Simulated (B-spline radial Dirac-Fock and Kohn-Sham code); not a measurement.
Photoelectron lines of Pu at 598 eV

System: neutral plutonium, 1s2 2s2 2p6 3s2 3p6 3d10 4s2 4p6 4d10 4f14 5s2 5p6 5d10 5f6 6s2 6p6 7s2.

Calculated with a radial atomic solver, using Dirac-Hartree-Slater photoionisation with all multipoles and Dirac-Fock thresholds. The asymmetry parameter β is from the dipole term alone. Kinetic energies are from the vacuum level. Open shells are spread statistically over j, without multiplet splitting.

```tsv
subshell	electrons	binding (eV)	kinetic (eV)	σ (kb)	β
4f5/2	6	440.9	157.1	1600	0.45
4f7/2	8	428.7	169.3	2240	0.39
5s	2	359.9	238.1	32.6	1.05
5p1/2	2	289.2	308.8	23.3	0.00
5p3/2	4	226.7	371.3	114	0.39
5d3/2	4	120.4	477.6	85.6	-0.05
5d5/2	6	111.0	487.0	143	0.45
5f5/2	2.57	4.67	593.3	60.3	0.60
5f7/2	3.43	3.67	594.3	77.9	0.65
6s	2	56.23	541.8	8.62	1.34
6p1/2	2	33.82	564.2	5.06	0.41
6p3/2	4	23.64	574.4	19.4	0.71
7s	2	4.93	593.1	0.767	1.37
```

Branching ratios of the spin-orbit partners (statistical value in brackets): 4f 1.40 (1.33), 5p 4.91 (2.00), 5d 1.67 (1.50), 5f 1.29 (1.33), 6p 3.83 (2.00).

Run: 9.9 s of CPU time on 1 thread of Neoverse-V1 (shared host), peak memory 0.54 GiB.
